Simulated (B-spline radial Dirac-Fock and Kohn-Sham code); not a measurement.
# Characteristic X-ray lines: Pu⁺

System: Pu⁺, 1s2 2s2 2p6 3s2 3p6 3d10 4s2 4p6 4d10 4f14 5s2 5p6 5d10 5f6 6s2 6p6 7p1 (an excited configuration).

Input of the calculation (task.json; shells as n, l, electrons):

```json
{"items": [{
  "Z": 94,
  "q": 1,
  "cfg": [[1, 0, 2], [2, 0, 2], [2, 1, 6], [3, 0, 2], [3, 1, 6], [3, 2, 10], [4, 0, 2], [4, 1, 6], [4, 2, 10], [4, 3, 14], [5, 0, 2], [5, 1, 6], [5, 2, 10], [5, 3, 6], [6, 0, 2], [6, 1, 6], [7, 1, 1]],
  "A": 244,
  "rrms": 5.8948,
  "do": ["binding"]
}]}
```

Command: `python xray_run.py task.json out`

These are calculated numbers from a radial atomic solver; the model is Dirac-Fock (average of configuration) total-energy differences with a finite nucleus, the Breit interaction including its frequency dependence, and self-energy and vacuum-polarisation corrections. A line energy is the difference of two single-hole energies; the list is a selection of electric-dipole transitions between resolved j subshells. Electron correlation is not included.

```tsv
line	energy (keV)	wavelength (Å)
K-P3	121.761	0.10183
K-P2	121.750	0.10183
K-O3	121.557	0.10200
K-O2	121.495	0.10205
Kβ2'	120.651	0.10276
Kβ2''	120.389	0.10299
Kβ1	117.208	0.10578
Kβ3	116.224	0.10668
Kα1	103.725	0.11953
Kα2	99.515	0.12459
L1-P3	23.093	0.53690
L1-P2	23.082	0.53714
Lγ4	22.889	0.54167
L1-O2	22.827	0.54315
L2-P1	22.213	0.55815
Lγ6	22.149	0.55978
Lγ3	21.983	0.56401
L2-O1	21.909	0.56589
Lγ2	21.721	0.57080
Lγ1	21.414	0.57900
```
